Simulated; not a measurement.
A set of 12 reactions (hydrogenolysis), with CCSD(T)/CBS values in kJ/mol:

```
                                                 reaction     ΔE
                          `BC(=O)CO` + H₂ → `O=CCO` + BH₃   -9.3
         `C[SiH]([AlH2])Cl` + H₂ → `C[SiH2]Cl` + `[AlH3]`  -22.5
                      `OCC[AsH2]` + H₂ → `[AsH3]` + `CCO`  -51.6
                     `CN(C)[Si]N` + H₂ → `N[SiH]` + `CNC`   83.6
         `B[SiH](S)[SiH2]C` + H₂ → `C[SiH2][SiH2]S` + BH₃  -29.2
              `C=C(Br)N[SiH3]` + H₂ → `C=CBr` + `N[SiH3]`  -54.7
            `N[SiH2]O[SiH3]` + H₂ → `[SiH3]O[SiH3]` + NH₃   47.6
                      `CC(C)C(C)C` + H₂ → `CCC(C)C` + CH₄  -66.5
`FCC(F)(F)C(F)(F)C(F)F` + H₂ → `FC(F)C(F)(F)C(F)F` + `CF`  -48.9
                    `N#CCCCCC#N` + H₂ → `CCC#N` + `CCC#N`  -56.3
                                `CCBr` + H₂ → `CBr` + CH₄  -59.3
                                 `CCBr` + H₂ → `CC` + HBr  -66.3
```

Program: an electronic-structure code. Geometries: PBE0-D4/def2-TZVP. ΔE: electronic, gas phase. CCSD(T)/CBS adds triple-zeta CCSD(T) − MP2 to the extrapolated MP2 energy (def2 sets, frozen cores). This one scheme is used for every species. Functionals use def2-TZVPP. B3LYP here is the variant with VWN-RPA as its local correlation; programs differ in this. For As, Br outer-core shells are correlated without core-valence functions, which leaves a few kJ/mol of doubt a bond. Scalar relativity is left out up to krypton. Each species was taken in one conformer, which may not be the lowest. Close contacts that the SMILES don't draw, and that count in the energies: O···B 1.73 Å in `BC(=O)CO`.

(1) Give the mean, mean absolute and largest difference (level minus CCSD(T)/CBS, kJ/mol) for: PBE-D4, r2SCAN-D4, PBE0-D4, B3LYP-D4, ωB97X-V, ωB97M-V, r2SCAN, PBE0, B3LYP, SCS-MP2/def2-TZVPP, HF/def2-QZVPP, MP2/def2-QZVPP, HF/CBS(def2), MP2/CBS(def2). (Estimate.)

The largest T1 diagnostic in the set is 0.015, for `N[SiH]` (customary mark 0.02).

CCSD(T)/CBS is a level of theory with its own doubt, and the functionals carry their triple-zeta basis error, so these figures describe this set and don't rank the functionals.

Answers

(1) Computed: 
```csv
level,mean,mean absolute,largest
PBE-D4,5.4,6.5,19.3
r2SCAN-D4,3.0,5.1,11.6
PBE0-D4,0.4,4.9,8.7
B3LYP-D4,-2.0,3.2,-6.9
ωB97X-V,-2.1,3.1,-5.5
ωB97M-V,-1.4,3.4,-7.6
r2SCAN,1.0,4.8,10.4
PBE0,-5.7,7.3,-12.6
B3LYP,-13.0,13.0,-21.0
SCS-MP2/def2-TZVPP,-3.1,3.3,-9.9
HF/def2-QZVPP,-29.5,29.5,-52.0
MP2/def2-QZVPP,4.3,5.0,12.2
HF/CBS(def2),-29.5,29.5,-52.2
MP2/CBS(def2),5.0,5.3,13.2
```

Wall-clock times of runs on species here (2 to 20 atoms): PBE-D4/def2-TZVPP single point (33 runs), 0.1 to 20 s each on 2 to 4 threads, plus one NVIDIA H100 GPU for 5 of the runs; B97M-V/def2-TZVPP single point (31 runs), 0.15 to 17 s each on 2 to 4 threads, plus one NVIDIA H100 GPU for 5 of the runs; CCSD(T)/def2-QZVPP single point (11 runs), 0.15 s to 4.8 min each on 2 to 4 threads; PBE0-D4/def2-TZVP vibrational analysis (29 runs), 0.15 s to 3.5 min each on 2 to 4 threads, plus one NVIDIA H100 GPU for 3 of the runs. They ran on various AMD EPYC and Arm Neoverse processors (where recorded). Some hosts and some GPUs were shared, so the times are rough. The program was a development build.
